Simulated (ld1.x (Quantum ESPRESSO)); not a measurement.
## Scattering properties, ultrasoft potential for Ac (Z = 89)

- Element: actinium (Ac)
- Generator: ld1.x (Quantum ESPRESSO) 7.5
- Type: ultrasoft
- Functional: PBE
- Relativity: scalar-relativistic
- Frozen core: [Xe] 4f14 5d10
- Valence charge: 11
- Reference configuration: 5f0 6s2 6p6 6d1 7s1.75 7p0.25
- Partial waves: 6s (bound): rcut 2.45, rcutus 2.85 bohr; 7s (bound): rcut 2.45, rcutus 2.85 bohr; 6p (bound): rcut 2.65, rcutus 3.10 bohr; 7p (bound): rcut 2.65, rcutus 3.10 bohr; 6d (bound): rcut 3.20, rcutus 4.40 bohr; 6d channel at 0.15 Ry: rcut 3.20, rcutus 4.40 bohr; 5f (bound, empty): rcut 1.45, rcutus 1.85 bohr; 5f channel at 1.1 Ry: rcut 1.45, rcutus 1.85 bohr
- Local potential: all-electron potential smoothed inside 1.75 bohr (lloc = -1)
- Core correction: a·sin(br)/r model core, default radius (core density twice the valence density)
- Augmentation charge: PSQ, radius 1.00 bohr

The phase is arctan(r·u′/u) with u = r·R(r), unwrapped; energies in Ry, scanned from -5 to 5 Ry. A pole is an energy at which the radial function vanishes at the test radius. The pseudo phase is shifted by a multiple of π to meet the all-electron one at the reference energy, and phase errors are pseudo minus all-electron; the curves can meet again beyond the range given. Levels narrower than the energy grid can be missing from the lists of poles. Where the grid stepped over a known ghost or core level, its pole and its step of π were put in at the level’s energy.

| channel | radius (bohr) | reference energy (Ry) | poles, all-electron | poles, pseudo | unbroken range about the reference energy with phases within 0.05 rad | phase error 1 Ry above the reference energy (rad) |
| --- | --- | --- | --- | --- | --- | --- |
| s | 4.74 | -0.30 | 0.16, 2.90 | -3.62, 0.16, 3.00 | -3.6 to 1.2 | +0.003 |
| p | 4.74 | -0.10 | -1.49, 0.85, 3.87 | -1.49, 0.72, 2.06 | -2.3 to 0.8 | -0.070 |
| d | 4.74 | -0.18 | -0.00, 2.05 | -0.00, 0.54, 4.08 | below 0.4 | -2.317 |
| f | 4.74 | -0.02 | 0.02, 1.50, 3.99 | 0.02, 1.50, 3.99 | the whole range | +0.000 |

Note: ghost state, extra bound levels that the all-electron valence spectrum of the same l lacks: s at -49.3 eV (p not tested). A true bound ghost makes a file unfit for plane-wave use. Its overlap operator is not positive definite in a basis up to 400 Ry (lowest eigenvalue p -0.17), so the file is unfit for use: the generalised eigenproblem breaks down once the basis is large enough, and its test numbers describe a broken file.

Phases in the f channel:

```json
{"E (Ry)": "-5.00", "all-electron": "1.478", "pseudo": "1.478"}
{"E (Ry)": "-4.74", "all-electron": "1.476", "pseudo": "1.476"}
{"E (Ry)": "-4.48", "all-electron": "1.473", "pseudo": "1.473"}
{"E (Ry)": "-4.22", "all-electron": "1.470", "pseudo": "1.470"}
{"E (Ry)": "-3.96", "all-electron": "1.467", "pseudo": "1.467"}
{"E (Ry)": "-3.70", "all-electron": "1.464", "pseudo": "1.464"}
{"E (Ry)": "-3.44", "all-electron": "1.460", "pseudo": "1.460"}
{"E (Ry)": "-3.18", "all-electron": "1.456", "pseudo": "1.456"}
{"E (Ry)": "-2.92", "all-electron": "1.451", "pseudo": "1.451"}
{"E (Ry)": "-2.66", "all-electron": "1.445", "pseudo": "1.445"}
{"E (Ry)": "-2.40", "all-electron": "1.439", "pseudo": "1.439"}
{"E (Ry)": "-2.14", "all-electron": "1.432", "pseudo": "1.432"}
{"E (Ry)": "-1.88", "all-electron": "1.424", "pseudo": "1.424"}
{"E (Ry)": "-1.62", "all-electron": "1.413", "pseudo": "1.413"}
{"E (Ry)": "-1.36", "all-electron": "1.401", "pseudo": "1.401"}
{"E (Ry)": "-1.10", "all-electron": "1.384", "pseudo": "1.384"}
{"E (Ry)": "-0.84", "all-electron": "1.362", "pseudo": "1.362"}
{"E (Ry)": "-0.58", "all-electron": "1.328", "pseudo": "1.328"}
{"E (Ry)": "-0.32", "all-electron": "1.265", "pseudo": "1.265"}
{"E (Ry)": "-0.06", "all-electron": "0.653", "pseudo": "0.653"}
{"E (Ry)": "0.20", "all-electron": "-1.910", "pseudo": "-1.910"}
{"E (Ry)": "0.46", "all-electron": "-2.293", "pseudo": "-2.293"}
{"E (Ry)": "0.72", "all-electron": "-3.727", "pseudo": "-3.727"}
{"E (Ry)": "0.98", "all-electron": "-4.438", "pseudo": "-4.437"}
{"E (Ry)": "1.24", "all-electron": "-4.621", "pseudo": "-4.621"}
{"E (Ry)": "1.50", "all-electron": "-4.713", "pseudo": "-4.713"}
{"E (Ry)": "1.76", "all-electron": "-4.783", "pseudo": "-4.783"}
{"E (Ry)": "2.02", "all-electron": "-4.865", "pseudo": "-4.865"}
{"E (Ry)": "2.28", "all-electron": "-5.021", "pseudo": "-5.021"}
{"E (Ry)": "2.54", "all-electron": "-5.732", "pseudo": "-5.733"}
{"E (Ry)": "2.80", "all-electron": "-7.370", "pseudo": "-7.370"}
{"E (Ry)": "3.06", "all-electron": "-7.656", "pseudo": "-7.656"}
{"E (Ry)": "3.32", "all-electron": "-7.750", "pseudo": "-7.750"}
{"E (Ry)": "3.58", "all-electron": "-7.801", "pseudo": "-7.801"}
{"E (Ry)": "3.84", "all-electron": "-7.836", "pseudo": "-7.836"}
{"E (Ry)": "4.10", "all-electron": "-7.865", "pseudo": "-7.866"}
{"E (Ry)": "4.36", "all-electron": "-7.894", "pseudo": "-7.894"}
{"E (Ry)": "4.62", "all-electron": "-7.925", "pseudo": "-7.926"}
{"E (Ry)": "4.88", "all-electron": "-7.968", "pseudo": "-7.968"}
```

Cost: the run behind this took 2.7 s of wall time on one thread (processor not recorded).
